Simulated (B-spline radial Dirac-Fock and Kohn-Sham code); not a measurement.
Md¹⁵⁺: M4-N45N45 lines in intermediate coupling

System: mendelevium as Md¹⁵⁺ in the configuration [Xe] 4f14 5d10 5f6 6s2.

Calculated with an atomic code on a B-spline grid, using relaxed Dirac-Fock hole states (ΔSCF) with Breit and QED corrections and a finite nucleus. The two-hole levels come from diagonalising the Coulomb interaction among the jj configurations; intensities are independent-particle Coulomb rates. Kinetic energies are from the vacuum level. Electron correlation is not included. Open outer shells are spectators and are not coupled to the holes.

```
kinetic energy (eV)  J  leading jj holes (weight)  leading LS term (weight)  intensity (%)
             2301.1  0                N4N4 (1.00)                ³P0 (0.54)            8.4
             2314.7  2                N4N4 (1.00)                ³F2 (0.63)           25.8
             2379.7  4                N4N5 (1.00)                ¹G4 (0.84)           28.7
             2380.6  1                N4N5 (1.00)                ³P1 (1.00)            8.9
             2382.9  2                N4N5 (1.00)                ³P2 (0.51)           13.3
             2388.3  3                N4N5 (1.00)                ³F3 (1.00)           14.3
             2441.3  0                N5N5 (1.00)                ¹S0 (0.54)            0.1
             2452.8  2                N5N5 (1.00)                ¹D2 (0.49)            0.4
             2457.5  4                N5N5 (1.00)                ³F4 (0.84)            0.2
```

The strongest line, by its leading LS label ¹G4, lies at 2379.7 eV. The mean weight of the leading component is 1.00 in jj and 0.71 in LS coupling, so jj labels describe these levels better.
